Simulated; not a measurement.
Results of a calculation; reference values are marked as such.
Question: Db+, 104 electrons, occupied as [Rn] 5f12.5 6d2.5 7s2 7p1 (fractional occupations, a model configuration). Level of theory: scalar-relativistic Kohn-Sham, r2SCAN, spin-polarised, spherical densities, finite nucleus; open shells are filled with parallel spins first (spin-orbit coupling, left out, can overturn this in heavy ions); meta-GGA in the generalised Kohn-Sham scheme; Fermi nuclear charge, rms radius 5.96 fm (estimated from 0.836 A^(1/3) + 0.57 fm) (a radial shooting solver on a logarithmic mesh with Libxc functionals). Some entries of the table are withheld. Estimate them.

| orbital | occ. | eigenvalue (hartree) | <r^2> (bohr^2) |
|---|---|---|---|
| 1s up | 1 | -5946.712 | 0.0001756 |
| 1s down | 1 | -5946.712 | 0.0001756 |
| 2s up | 1 | -1175.882 | 0.002574 |
| 2s down | 1 | -1175.878 | 0.002574 |
| 2p up | 3 | -921.6551 | 0.002515 |
| 2p down | 3 | -921.6514 | 0.002515 |
| 3s up | 1 | -310.4131 | 0.01659 |
| 3s down | 1 | -310.3969 | 0.01659 |
| 3p up | 3 | -241.6697 | 0.01900 |
| 3p down | 3 | -241.6518 | 0.01900 |
| 3d up | 5 | -193.8881 | 0.01608 |
| 3d down | 5 | -193.8725 | 0.01608 |
| 4s up | 1 | -86.11206 | 0.07459 |
| 4s down | 1 | -86.10254 | 0.07460 |
| 4p up | 3 | -63.74246 | 0.09101 |
| 4p down | 3 | -63.73692 | 0.09101 |
| 4d up | 5 | -45.44490 | 0.09829 |
| 4d down | 5 | -45.43710 | 0.09828 |
| 4f up | 7 | -27.58665 | 0.09107 |
| 4f down | 7 | -27.57124 | 0.09105 |
| 5s up | 1 | -21.35853 | 0.2987 |
| 5s down | 1 | -21.31135 | 0.2983 |
| 5p up | 3 | -14.11705 | 0.3897 |
| 5p down | 3 | -14.05849 | 0.3893 |
| 5d up | 5 | -7.65644 | 0.5120 |
| 5d down | 5 | -7.59306 | 0.5117 |
| 6s up | 1 | -3.86969 | 1.344 |
| 6s down | 1 | -3.80397 | 1.335 |
| 6p up | 3 | -2.04838 | 2.101 |
| 6p down | 3 | -1.96598 | 2.076 |
| 5f up | 7 | -1.68741 | 0.8926 |
| 5f down | 5.5 | -1.61962 | 0.8868 |
| 7s up | 1 | -0.63203 | 8.219 |
| 6d up | 2.5 | -0.59770 | (1) |
| 7s down | 1 | -0.55250 | 8.585 |
| 6d down | 0 | -0.50256 | (2) |
| 7p up | 1 | -0.31636 | (3) |
| 7p down | 0 | -0.24864 | (4) |

Answer: 
(1) 6d up <r^2> (bohr^2): 4.752
(2) 6d down <r^2> (bohr^2): 4.872
(3) 7p up <r^2> (bohr^2): 15.11
(4) 7p down <r^2> (bohr^2): 14.52

The calculation behind this needed 0.35 s of wall time on one thread (processor not recorded).
